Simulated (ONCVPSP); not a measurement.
PBE ONCV dataset for Ag (Z = 47), fully relativistic all-electron reference.

```json
{"Element": "Ag", "Generator": "ONCVPSP 4.0.1", "Type": "optimised norm-conserving Vanderbilt (ONCV)", "Functional": "PBE", "Relativity": "fully relativistic", "Frozen core": "[Ar] 3d10 4s2", "Valence charge": "17", "Reference configuration": "4p6 4d10 5s0.75 (charge +0.25)", "Partial waves": "5s: rc 2.20 bohr, ncon 3, nbas 6, qcut 3.5 1/bohr, 2 projectors, debl 2.7 Ha; 4p: rc 1.55 bohr, ncon 3, nbas 6, qcut 7.3 1/bohr, 3 projectors, debl 3.1 Ha; 4d: rc 1.70 bohr, ncon 4, nbas 9, qcut 9.1 1/bohr, 3 projectors, debl 2.5 Ha", "Local potential": "polynomial inside 1.20 bohr (lpopt 5, dvloc0 0 Ha)", "Core correction": "Teter function, parameters optimised by the program"}
```

Open shells are filled in proportion to 2j + 1.

All-electron outer shells of the reference configuration (PBE, scalar-relativistic, ld1.x):

```
shell  level (eV)  outermost node (bohr)  outermost maximum (bohr)
   4s      -96.97                   0.44                      0.82
   4p      -60.49                   0.44                      0.88
   4d       -9.36                   0.43                      1.04
   5s       -6.02                   1.11                      2.46
```

Is a potential produced?

No. ONCVPSP 4.0.1 stopped with "ERROR pspot: first pseudo wave function has node, program will stop": the optimised pseudo-wave of the first projector has a node, so the radial equation cannot be inverted for a potential. It happened in the s channel.

Cost: the ONCVPSP run behind this lasted 0.44 s of wall time on one thread (processor not recorded).
